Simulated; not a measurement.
All-electron atom: the krypton ion Kr3+ in [Ar] 3d10 4s2 4p3 (the NIST ground configuration). Calculated with a radial shooting solver on a logarithmic mesh with Libxc functionals: scalar-relativistic Kohn-Sham, LDA (Slater exchange, Perdew-Wang correlation), spin-polarised, spherical densities, point nucleus; open shells are filled with parallel spins first.

Normalised radial functions P(r) = r R(r), r in bohr:

```
   r/bohr * 4s down, o 4p up (the largest magnitude, 0.949, reaches the edge; | marks zero, & curves that meet)
 0.001836                             o*
 0.002761                             o *
 0.004152                             o *
 0.006294                             o  *
 0.009465                             o   *
  0.01423                             |o   *
   0.0214                             | o  *
  0.03219                             |  o*
  0.04841                             |*   o
  0.07279                         *   |      o
   0.1103                    *        |      o
   0.1659                       *     |  o
   0.2495                       o     |   *
   0.3753                 o           |             *
   0.5643                       o     |     *
   0.8486              *              |          o
    1.276  *                          |                       o
    1.935           *                 |                    o
    2.909                        *    |       o
    4.375                            *|o
    6.579                             &
```

4s down: eigenvalue -57.426 eV, 3 radial nodes at r = 0.0531, 0.216, 0.641 bohr, <r> = 1.46 bohr, 90 % of the charge inside 2.14 bohr. 4p up: eigenvalue -44.741 eV, 2 radial nodes at r = 0.194, 0.667 bohr, <r> = 1.65 bohr, 90 % of the charge inside 2.44 bohr.

Cost: the calculation behind this needed 0.16 s of wall time on one thread (processor not recorded).
